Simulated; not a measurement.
**Molecular dynamics of ClHInO**

input.yaml

```yaml
crystal:
  periodic: [false, false, false]
  atoms:
    - { symbol: O, position_ang: [-1.662069, -0.00816, -0.279933] }
    - { symbol: In, position_ang: [0.300771, -0.028049, 0.052153] }
    - { symbol: Cl, position_ang: [1.983177, -1.191224, 1.152067] }
    - { symbol: H, position_ang: [-0.566279, 1.167133, -0.944688] }
magnetization:
  spin_polarized: true
  initial_magnetization: 1
basis:
  gaussian: { orbitals: def2-SVP }
hamiltonian:
  xc: pbe0
md:
  timestep: 0.5
  n_steps: 200
  ensemble: nve
  temperature: 300.0
  initial_velocities: maxwell_boltzmann
  seed: 12260
```

Run as:

```bash
$ dft run input.yaml --threads 1 --pin off --max-ram 2048MiB --backend cpu --events-out ev --progress --plain --runs-dir out
```

It starts at the highest image of a converged band. Of that band: Neighbouring images differ by up to 2.0 eV, so the band resolves the path poorly. A vibrational analysis at the climbing image gives one clearly imaginary mode, 1151i cm⁻¹: a first-order saddle point.

Output, in part (one step line in 4, the closing report, with atoms numbered from 0):

```
md step     0: t =     0.00 fs  T =   300.0 K  F+E_penalty+E_count = -19745.81516984 eV  E_kin = 0.077556 eV  conserved = -19745.73761384 eV  (50 SCF iters)
md step     4: t =     2.00 fs  T =   290.9 K  F+E_penalty+E_count = -19745.81280004 eV  E_kin = 0.075207 eV  conserved = -19745.73759322 eV  (36 SCF iters)
md step     8: t =     4.00 fs  T =   277.9 K  F+E_penalty+E_count = -19745.80942199 eV  E_kin = 0.071853 eV  conserved = -19745.73756933 eV  (39 SCF iters)
md step    12: t =     6.00 fs  T =   281.0 K  F+E_penalty+E_count = -19745.81020494 eV  E_kin = 0.072635 eV  conserved = -19745.73756984 eV  (37 SCF iters)
md step    16: t =     8.00 fs  T =   301.4 K  F+E_penalty+E_count = -19745.81549340 eV  E_kin = 0.077914 eV  conserved = -19745.73757914 eV  (40 SCF iters)
md step    20: t =    10.00 fs  T =   335.0 K  F+E_penalty+E_count = -19745.82416750 eV  E_kin = 0.086603 eV  conserved = -19745.73756474 eV  (41 SCF iters)
md step    24: t =    12.00 fs  T =   399.4 K  F+E_penalty+E_count = -19745.84077481 eV  E_kin = 0.103247 eV  conserved = -19745.73752797 eV  (41 SCF iters)
md step    28: t =    14.00 fs  T =   533.9 K  F+E_penalty+E_count = -19745.87551185 eV  E_kin = 0.138012 eV  conserved = -19745.73749937 eV  (42 SCF iters)
md step    32: t =    16.00 fs  T =   772.7 K  F+E_penalty+E_count = -19745.93726628 eV  E_kin = 0.199760 eV  conserved = -19745.73750591 eV  (42 SCF iters)
md step    36: t =    18.00 fs  T =  1118.1 K  F+E_penalty+E_count = -19746.02661115 eV  E_kin = 0.289057 eV  conserved = -19745.73755447 eV  (41 SCF iters)
md step    40: t =    20.00 fs  T =  1533.3 K  F+E_penalty+E_count = -19746.13400626 eV  E_kin = 0.396383 eV  conserved = -19745.73762310 eV  (54 SCF iters)
md step    44: t =    22.00 fs  T =  1959.4 K  F+E_penalty+E_count = -19746.24422335 eV  E_kin = 0.506534 eV  conserved = -19745.73768979 eV  (53 SCF iters)
md step    48: t =    24.00 fs  T =  2334.8 K  F+E_penalty+E_count = -19746.34134692 eV  E_kin = 0.603582 eV  conserved = -19745.73776464 eV  (57 SCF iters)
md step    52: t =    26.00 fs  T =  2596.1 K  F+E_penalty+E_count = -19746.40897504 eV  E_kin = 0.671133 eV  conserved = -19745.73784249 eV  (62 SCF iters)
md step    56: t =    28.00 fs  T =  2691.6 K  F+E_penalty+E_count = -19746.43369407 eV  E_kin = 0.695824 eV  conserved = -19745.73786998 eV  (62 SCF iters)
md step    60: t =    30.00 fs  T =  2621.2 K  F+E_penalty+E_count = -19746.41545094 eV  E_kin = 0.677621 eV  conserved = -19745.73782946 eV  (97 SCF iters)
md step    64: t =    32.00 fs  T =  2442.7 K  F+E_penalty+E_count = -19746.36925510 eV  E_kin = 0.631489 eV  conserved = -19745.73776631 eV  (98 SCF iters)
md step    68: t =    34.00 fs  T =  2227.1 K  F+E_penalty+E_count = -19746.31347376 eV  E_kin = 0.575743 eV  conserved = -19745.73773125 eV  (96 SCF iters)
md step    72: t =    36.00 fs  T =  2010.1 K  F+E_penalty+E_count = -19746.25738971 eV  E_kin = 0.519651 eV  conserved = -19745.73773908 eV  (95 SCF iters)
md step    76: t =    38.00 fs  T =  1779.6 K  F+E_penalty+E_count = -19746.19781561 eV  E_kin = 0.460059 eV  conserved = -19745.73775653 eV  (62 SCF iters)
md step    80: t =    40.00 fs  T =  1511.4 K  F+E_penalty+E_count = -19746.12842972 eV  E_kin = 0.390727 eV  conserved = -19745.73770319 eV  (62 SCF iters)
md step    84: t =    42.00 fs  T =  1248.3 K  F+E_penalty+E_count = -19746.06025178 eV  E_kin = 0.322721 eV  conserved = -19745.73753059 eV  (54 SCF iters)
md step    88: t =    44.00 fs  T =  1134.3 K  F+E_penalty+E_count = -19746.03063853 eV  E_kin = 0.293239 eV  conserved = -19745.73739907 eV  (55 SCF iters)
md step    92: t =    46.00 fs  T =  1275.0 K  F+E_penalty+E_count = -19746.06712277 eV  E_kin = 0.329623 eV  conserved = -19745.73749968 eV  (54 SCF iters)
md step    96: t =    48.00 fs  T =  1589.8 K  F+E_penalty+E_count = -19746.14866876 eV  E_kin = 0.410988 eV  conserved = -19745.73768051 eV  (52 SCF iters)
md step   100: t =    50.00 fs  T =  1927.6 K  F+E_penalty+E_count = -19746.23606947 eV  E_kin = 0.498324 eV  conserved = -19745.73774563 eV  (62 SCF iters)
md step   104: t =    52.00 fs  T =  2232.2 K  F+E_penalty+E_count = -19746.31480122 eV  E_kin = 0.577075 eV  conserved = -19745.73772574 eV  (94 SCF iters)
md step   108: t =    54.00 fs  T =  2526.0 K  F+E_penalty+E_count = -19746.39074025 eV  E_kin = 0.653027 eV  conserved = -19745.73771360 eV  (58 SCF iters)
md step   112: t =    56.00 fs  T =  2824.2 K  F+E_penalty+E_count = -19746.46786053 eV  E_kin = 0.730114 eV  conserved = -19745.73774686 eV  (57 SCF iters)
md step   116: t =    58.00 fs  T =  3092.4 K  F+E_penalty+E_count = -19746.53724949 eV  E_kin = 0.799443 eV  conserved = -19745.73780675 eV  (58 SCF iters)
md step   120: t =    60.00 fs  T =  3262.2 K  F+E_penalty+E_count = -19746.58117365 eV  E_kin = 0.843337 eV  conserved = -19745.73783676 eV  (56 SCF iters)
md step   124: t =    62.00 fs  T =  3284.5 K  F+E_penalty+E_count = -19746.58690390 eV  E_kin = 0.849102 eV  conserved = -19745.73780148 eV  (64 SCF iters)
md step   128: t =    64.00 fs  T =  3166.1 K  F+E_penalty+E_count = -19746.55623940 eV  E_kin = 0.818493 eV  conserved = -19745.73774600 eV  (53 SCF iters)
md step   132: t =    66.00 fs  T =  2943.3 K  F+E_penalty+E_count = -19746.49863272 eV  E_kin = 0.760914 eV  conserved = -19745.73771917 eV  (54 SCF iters)
md step   136: t =    68.00 fs  T =  2647.9 K  F+E_penalty+E_count = -19746.42222930 eV  E_kin = 0.684542 eV  conserved = -19745.73768704 eV  (54 SCF iters)
md step   140: t =    70.00 fs  T =  2322.7 K  F+E_penalty+E_count = -19746.33810031 eV  E_kin = 0.600474 eV  conserved = -19745.73762618 eV  (54 SCF iters)
md step   144: t =    72.00 fs  T =  2031.5 K  F+E_penalty+E_count = -19746.26274640 eV  E_kin = 0.525175 eV  conserved = -19745.73757164 eV  (56 SCF iters)
md step   148: t =    74.00 fs  T =  1826.6 K  F+E_penalty+E_count = -19746.20977954 eV  E_kin = 0.472221 eV  conserved = -19745.73755834 eV  (55 SCF iters)
md step   152: t =    76.00 fs  T =  1719.0 K  F+E_penalty+E_count = -19746.18198898 eV  E_kin = 0.444408 eV  conserved = -19745.73758130 eV  (50 SCF iters)
md step   156: t =    78.00 fs  T =  1685.7 K  F+E_penalty+E_count = -19746.17338080 eV  E_kin = 0.435791 eV  conserved = -19745.73759013 eV  (65 SCF iters)
md step   160: t =    80.00 fs  T =  1718.0 K  F+E_penalty+E_count = -19746.18167860 eV  E_kin = 0.444140 eV  conserved = -19745.73753865 eV  (55 SCF iters)
md step   164: t =    82.00 fs  T =  1857.0 K  F+E_penalty+E_count = -19746.21756698 eV  E_kin = 0.480069 eV  conserved = -19745.73749807 eV  (53 SCF iters)
md step   168: t =    84.00 fs  T =  2129.7 K  F+E_penalty+E_count = -19746.28814665 eV  E_kin = 0.550560 eV  conserved = -19745.73758702 eV  (55 SCF iters)
md step   172: t =    86.00 fs  T =  2461.4 K  F+E_penalty+E_count = -19746.37404806 eV  E_kin = 0.636325 eV  conserved = -19745.73772295 eV  (61 SCF iters)
md step   176: t =    88.00 fs  T =  2744.6 K  F+E_penalty+E_count = -19746.44730526 eV  E_kin = 0.709544 eV  conserved = -19745.73776140 eV  (64 SCF iters)
md step   180: t =    90.00 fs  T =  2955.4 K  F+E_penalty+E_count = -19746.50175994 eV  E_kin = 0.764038 eV  conserved = -19745.73772236 eV  (63 SCF iters)
md step   184: t =    92.00 fs  T =  3139.3 K  F+E_penalty+E_count = -19746.54926215 eV  E_kin = 0.811567 eV  conserved = -19745.73769549 eV  (96 SCF iters)
md step   188: t =    94.00 fs  T =  3328.5 K  F+E_penalty+E_count = -19746.59819914 eV  E_kin = 0.860475 eV  conserved = -19745.73772416 eV  (96 SCF iters)
md step   192: t =    96.00 fs  T =  3495.7 K  F+E_penalty+E_count = -19746.64149840 eV  E_kin = 0.903707 eV  conserved = -19745.73779107 eV  (98 SCF iters)
md step   196: t =    98.00 fs  T =  3569.6 K  F+E_penalty+E_count = -19746.66065231 eV  E_kin = 0.922821 eV  conserved = -19745.73783159 eV  (93 SCF iters)
md step   200: t =   100.00 fs  T =  3495.2 K  F+E_penalty+E_count = -19746.64138156 eV  E_kin = 0.903578 eV  conserved = -19745.73780367 eV  (96 SCF iters)
Total energy: -19746.64141433 eV, -725.6756872224 hartree
Atom 0 at    -1.491989    -0.664890     0.376623 Å, force     0.390256     0.503919    -0.117616 eV/Å
Atom 1 at     0.360839     0.107813    -0.044821 Å, force    -0.756868    -0.285272    -0.744013 eV/Å
Atom 2 at     1.666814    -1.330153     1.181562 Å, force     0.572258    -0.355757     0.542371 eV/Å
Atom 3 at     1.018167     1.001172    -1.356884 Å, force    -0.205646     0.137110     0.319258 eV/Å
Dipole moment:     0.146205     0.617804    -0.336960 e Å
```

The run went to its last step. The conserved energy stayed within 0.064 meV per atom of its start (net change -0.047 meV per atom), so the integration is sound. The system heated up, since it started high on the potential surface and ran downhill. A run of 0.1 ps of so small a system gives no equilibrium averages.

The step under study would form O1–H4 and break In2–H4. These pairs go: O1–H4 1.74 → 3.48 Å, In2–H4 1.78 → 1.72 Å. In the last frame they stand as before the step (other bonds may differ from the relaxed reactants and products). It ends as one piece, ClHInO. Pairs count as bonded within 1.25 times the sum of covalent radii (0.12 Å more for H–H).

Last frame:

```xyz
4
Properties=species:S:1:pos:R:3
O -1.492 -0.665 0.377
In 0.361 0.108 -0.045
Cl 1.667 -1.330 1.182
H 1.018 1.001 -1.357
```

The run took 6.6 min on 1 thread of AMD EPYC 9R45 96-Core Processor (Zen 5) (shared host), peak memory 0.23 GiB.
